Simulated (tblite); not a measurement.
C3H12AsB3N2.
Atom-mapped SMILES: `[CH3:1][CH2:2][N:3]1[BH:4][NH:5][B:6]([CH3:7])[AsH:8][BH:9]1` (hydrogens: H10, H11, H12 on C1; H13, H14 on C2; H15 on B4; H16 on N5; H17, H18, H19 on C7; H20 on As8; H21 on B9)

Computed with GFN2-xTB (tblite), gas phase: L-BFGS steps from a force-field or distance-geometry start until the largest atomic force falls under 0.01 eV/Å.

Geometry at step 6:
```
atom  x, y, z in Å
C1     -3.0499   -0.7074    0.0937
C2     -2.3231    0.6343    0.3025
N3     -0.9595    0.6045   -0.2141
B4     -0.2774   -0.5963    0.1892
N5      0.9213   -1.1280   -0.3674
B6      2.0121   -0.2188   -0.4966
C7      3.3676   -0.7153    0.1382
As8     1.6341    1.6522   -1.1723
B9     -0.1093    1.7429   -0.1683
H10    -4.1079   -0.5835   -0.1609
H11    -2.9983   -1.3151    0.9990
H12    -2.5740   -1.2756   -0.7074
H13    -2.2745    0.8356    1.3763
H14    -2.8952    1.4322   -0.1583
H15    -0.5547   -0.9945    1.2439
H16     1.1312   -2.0670   -0.0271
H17     3.3246   -0.1992    1.0941
H18     3.4735   -1.7808    0.3618
H19     4.2807   -0.3828   -0.3393
H20     2.5642    2.3905   -0.1829
H21    -0.5942    2.6891    0.3499
```

Problem. Give the atomic forces at this geometry.

Solution. 
| atom | Fx (eV/Å) | Fy (eV/Å) | Fz (eV/Å) |
| --- | --- | --- | --- |
| C1 | -0.119 | -0.131 | -0.008 |
| C2 | -0.246 | -0.227 | 0.244 |
| N3 | 0.553 | -0.091 | 0.270 |
| B4 | 0.347 | 0.102 | -0.069 |
| N5 | 0.092 | 0.224 | 0.084 |
| B6 | -0.175 | -0.497 | -0.200 |
| C7 | 0.137 | 0.127 | 0.090 |
| As8 | -0.017 | -0.122 | 0.198 |
| B9 | -0.441 | -0.041 | -0.334 |
| H10 | 0.268 | 0.147 | 0.071 |
| H11 | -0.011 | 0.060 | -0.144 |
| H12 | -0.067 | 0.136 | 0.014 |
| H13 | -0.185 | 0.135 | 0.150 |
| H14 | 0.072 | 0.238 | -0.249 |
| H15 | -0.530 | -0.671 | 0.264 |
| H16 | 0.096 | 0.354 | -0.150 |
| H17 | 0.271 | 0.021 | 0.387 |
| H18 | -0.174 | 0.123 | -0.183 |
| H19 | 0.131 | 0.094 | -0.190 |
| H20 | -0.205 | -0.121 | -0.100 |
| H21 | 0.202 | 0.138 | -0.143 |

The largest, 0.89 eV/Å, acts on H15; the rms over all components is 0.230 eV/Å. The forces sum to zero within rounding, as they must for an isolated molecule in no field.

Problem. Give the force on H15 in Eh/bohr and in nN.

Solution. 0.895 eV/Å ÷ 51.422 = 0.01740 Eh/bohr, and 0.895 eV/Å × 1.602 = 1.43 nN.

Problem. How far is this geometry from the end of the optimisation?

Solution. 1.054 eV above it, and 0.884 Å rms away after alignment. The bonds farthest from their final lengths, with half the difference of the two atoms' forces along the bond (positive lengthens):

```tsv
bond	now (Å)	final (Å)	force along bond (eV/Å)
As8–H20	1.546	1.513	-0.15
As8–B9	2.014	1.986	+0.05
B6–As8	2.025	1.998	+0.09
B4–H15	1.161	1.179	+0.39
C1–C2	1.540	1.527	-0.05
B6–C7	1.577	1.590	+0.09
```

The angle farthest from its final value is B4–N5–B6, 116.2° against 129.1°.

Of the 6 listed bonds off by 0.010 Å or more, this force points towards the final length in 4.

What follows is the cost of the whole relaxation. On one thread of an Arm Neoverse V1, shared host, this took 1.1 s.
